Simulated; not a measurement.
**Molecular dynamics of AlSi$_{16}$H$_{4}$Cl$_{3}$**

The input (input.yaml):

```yaml
accuracy: low
crystal:
  lattice:
    - [7.67918, 0.0, 0.0]
    - [3.83959, 6.650365, 0.0]
    - [0.0, 0.0, 17.418765]
  atoms:
    - { symbol: H, position: [0.1666667, 0.1666667, 0.0574094] }
    - { symbol: H, position: [0.6666667, 0.1666667, 0.0574094] }
    - { symbol: H, position: [0.1666667, 0.6666667, 0.0574094] }
    - { symbol: H, position: [0.6666667, 0.6666667, 0.0574094] }
    - { symbol: Si, position: [0.1666667, 0.1666667, 0.1435234] }
    - { symbol: Si, position: [0.6666667, 0.1666667, 0.1435234] }
    - { symbol: Si, position: [0.1666667, 0.6666667, 0.1435234] }
    - { symbol: Si, position: [0.6666667, 0.6666667, 0.1435234] }
    - { symbol: Si, position: [-0.16508395, 0.33266261, 0.18671049] }
    - { symbol: Si, position: [0.33028553, 0.3348673, 0.19052968] }
    - { symbol: Si, position: [-0.16523365, 0.83300149, 0.18041707] }
    - { symbol: Si, position: [0.33344239, 0.83399719, 0.19037634] }
    - { symbol: Si, position: [-0.17424917, 0.33627782, 0.32184569] }
    - { symbol: Si, position: [0.36556025, 0.33384505, 0.32844684] }
    - { symbol: Si, position: [-0.15680534, 0.83010248, 0.31191719] }
    - { symbol: Si, position: [0.36477104, 0.80737311, 0.32703561] }
    - { symbol: Si, position: [0.01688817, -0.0078278, 0.35339723] }
    - { symbol: Si, position: [0.51907193, -0.00599828, 0.36606632] }
    - { symbol: Si, position: [0.01681184, 0.49095114, 0.34774005] }
    - { symbol: Si, position: [0.51931331, 0.49414328, 0.39320469] }
    - { symbol: Al, position: [0.69693604, -0.08622414, 0.48772255] }
    - { symbol: Cl, position: [0.57515693, 0.04180852, 0.59576032] }
    - { symbol: Cl, position: [0.90637474, -0.41798637, 0.48894729] }
    - { symbol: Cl, position: [0.95413088, 0.00215519, 0.47807208] }
basis:
  ecutwfc: 420.0
kpoints:
  mp_grid: { grid: [2, 2, 1] }
hamiltonian:
  xc: pbesol
  pseudopotentials: { kind: paw, paw: { folder: soft_1 } }
scf:
  occupations: { method: fermi_dirac, width: 0.02 }
  lower_state_search: "off"
md:
  timestep: 0.75
  n_steps: 160
  ensemble: nvt_nose_hoover
  temperature: 1200.0
  initial_velocities: maxwell_boltzmann
  seed: 838394
  nose_hoover: { tau: 50.0, chain_length: 5 }
  constraints: [{ sites: [0, 1, 2, 3, 4, 5, 6, 7] }]
```

Launched with:

```bash
$ dft run input.yaml --threads 1 --pin off --max-ram 3072MiB --backend cpu --events-out ev --progress --plain --runs-dir out
```

It starts from a partly relaxed structure (largest force component 0.38 eV/Å).

Output, in part (step lines):

```
md step     0: t =     0.00 fs  T =  1200.0 K  F+E_penalty+E_count = -13714.69717874 eV  E_kin = 2.481792 eV  conserved = -13712.21538676 eV  (11 SCF iters)
md step     1: t =     0.75 fs  T =  1196.2 K  F+E_penalty+E_count = -13714.68921622 eV  E_kin = 2.473840 eV  conserved = -13712.21537705 eV  (7 SCF iters)
md step     2: t =     1.50 fs  T =  1188.1 K  F+E_penalty+E_count = -13714.67253509 eV  E_kin = 2.457180 eV  conserved = -13712.21536020 eV  (7 SCF iters)
md step     3: t =     2.25 fs  T =  1176.0 K  F+E_penalty+E_count = -13714.64738703 eV  E_kin = 2.432071 eV  conserved = -13712.21533643 eV  (7 SCF iters)
md step     4: t =     3.00 fs  T =  1159.9 K  F+E_penalty+E_count = -13714.61413439 eV  E_kin = 2.398887 eV  conserved = -13712.21530636 eV  (7 SCF iters)
md step     5: t =     3.75 fs  T =  1140.2 K  F+E_penalty+E_count = -13714.57324327 eV  E_kin = 2.358105 eV  conserved = -13712.21527016 eV  (2 SCF iters)
md step     6: t =     4.50 fs  T =  1117.1 K  F+E_penalty+E_count = -13714.52527533 eV  E_kin = 2.310304 eV  conserved = -13712.21522827 eV  (3 SCF iters)
md step     7: t =     5.25 fs  T =  1090.9 K  F+E_penalty+E_count = -13714.47087842 eV  E_kin = 2.256147 eV  conserved = -13712.21518155 eV  (2 SCF iters)
[... lines left out ...]
```

The steps, from the saved trajectory:

```
time (fs)  T (K)  potential energy less start (eV)  conserved less start (meV/atom)
      0.0   1200                             0.000                             0.00
      3.8   1140                             0.124                             0.00
      7.5    998                             0.421                             0.02
     11.2    819                             0.796                             0.03
     15.0    657                             1.140                             0.04
     18.8    553                             1.369                             0.04
     22.5    524                             1.449                             0.04
     26.2    562                             1.399                             0.03
     30.0    640                             1.274                             0.03
     33.8    731                             1.141                             0.02
     37.5    807                             1.052                             0.02
     41.2    849                             1.043                             0.02
     45.0    849                             1.128                             0.02
     48.8    805                             1.306                             0.02
     52.5    723                             1.552                             0.03
     56.2    623                             1.827                             0.03
     60.0    529                             2.078                             0.04
     63.8    467                             2.252                             0.04
     67.5    458                             2.311                             0.04
     71.2    503                             2.258                             0.04
     75.0    581                             2.139                             0.03
     78.8    661                             2.019                             0.02
     82.5    719                             1.944                             0.02
     86.2    755                             1.919                             0.03
     90.0    784                             1.909                             0.03
     93.8    817                             1.892                             0.03
     97.5    848                             1.883                             0.03
    101.2    857                             1.921                             0.03
    105.0    835                             2.024                             0.03
    108.8    793                             2.167                             0.04
    112.5    760                             2.293                             0.04
    116.2    768                             2.334                             0.05
    120.0    835                             2.259                             0.04
```

All steps were run. The conserved energy stayed within 0.049 meV per atom of its start (net change 0.044 meV per atom), so the integration is sound. The mean temperature of the second half is 41 % below the set value. A run of 0.12 ps of so small a system gives no equilibrium averages. Limits of this set-up: thin slab, slab without dipole correction, PAW files made for another functional, low accuracy level.

Mean squared displacements from the first frame to the last: H 0.00 Å², Si 0.04 Å², Al 0.45 Å², Cl 0.79 Å².

Last frame:

```xyz
24
Lattice="7.6792 0.0000 0.0000 3.8396 6.6504 0.0000 0.0000 0.0000 17.4188" Properties=species:S:1:pos:R:3
H 1.920 1.108 1.000
H 5.759 1.108 1.000
H 3.840 4.434 1.000
H 7.679 4.434 1.000
Si 1.920 1.108 2.500
Si 5.759 1.108 2.500
Si 3.840 4.434 2.500
Si 7.679 4.434 2.500
Si 0.102 2.158 3.283
Si 3.827 2.232 3.396
Si 1.870 5.567 3.293
Si 5.737 5.475 3.393
Si -0.030 2.072 5.748
Si 4.137 2.287 5.794
Si 1.815 5.531 5.654
Si 5.770 5.460 5.907
Si -0.155 -0.160 6.476
Si 3.899 0.036 6.194
Si 2.022 3.269 6.336
Si 5.726 3.226 6.932
Al 4.431 -0.275 8.601
Cl 3.149 0.400 10.385
Cl 5.710 -2.913 8.728
Cl 7.111 0.063 8.590
```

The run took 10 min on 1 thread of Intel(R) Xeon(R) 6975P-C (Granite Rapids) (shared host), peak memory 1.1 GiB.
